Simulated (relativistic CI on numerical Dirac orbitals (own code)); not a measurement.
## Radial parameters of Md⁵⁺

Calculated at this level of theory: Dirac-Coulomb-Breit CI, KLI orbitals optimised for each configuration, QED by a radiative potential, valence Slater integrals scaled by 0.85, P86 correlation energy added to each configuration (own radial code, finite nucleus).

Slater integrals F^k, G^k are unscaled and averaged over j, outside the closed core [Xe] 4f14 5d10; ζ comes from projecting the Hamiltonian with its Breit term on Σ l·s of the shell.

- 5f¹⁰6s²6p⁶: F^2(5f,5f) = 102990, F^4(5f,5f) = 67885, F^6(5f,5f) = 50087, ζ(5f) = 5265.5 cm⁻¹; <r>(5f) = 0.974, <r^2>(5f) = 1.119 (bohr units).
- 5f¹²6s²6p⁴: F^2(5f,5f) = 99865, F^4(5f,5f) = 65601, F^6(5f,5f) = 48313, ζ(5f) = 4754.8, F^2(6p,6p) = 73840, F^2(5f,6p) = 67897, G^2(5f,6p) = 42046, G^4(5f,6p) = 31655, ζ(6p) = 100160 cm⁻¹; <r>(5f) = 1.001, <r^2>(5f) = 1.188, <r>(6p) = 1.453, <r^2>(6p) = 2.368 (bohr units).
- 5f¹¹6s²6p⁵: F^2(5f,5f) = 101430, F^4(5f,5f) = 66741, F^6(5f,5f) = 49198, ζ(5f) = 5007.8, F^2(5f,6p) = 68313, G^2(5f,6p) = 41709, G^4(5f,6p) = 31528, ζ(6p) = 102360 cm⁻¹; <r>(5f) = 0.9872, <r^2>(5f) = 1.153, <r>(6p) = 1.443, <r^2>(6p) = 2.334 (bohr units).

Averages of the first 10 configurations, taken without configuration mixing, which lowers the lowest level and can move excited configurations by several eV; other configurations of the list can lie among them:

```
Configuration  Parity  States  Average energy above the lowest level (eV)
   5f¹⁰6s²6p⁶    even    1001                                         7.4
   5f¹²6s²6p⁴    even    1365                                        44.2
   5f¹¹6s²6p⁵    even    2184                                        25.1
  5f⁹6s²6p⁶7s     odd    4004                                        35.6
  5f⁹6s²6p⁶8s     odd    4004                                        58.0
      5f¹²6p⁶    even      91                                       128.1
    5f¹²6s6p⁵     odd    1092                                        84.4
    5f¹¹6s6p⁶     odd     728                                        67.1
 5f⁸6s²6p⁶7s²    even    3003                                        70.2
  5f⁹6s6p⁶7s²     odd    4004                                       127.5
```

Run time: the calculation behind this took 2.3 s on one thread (processor not recorded).
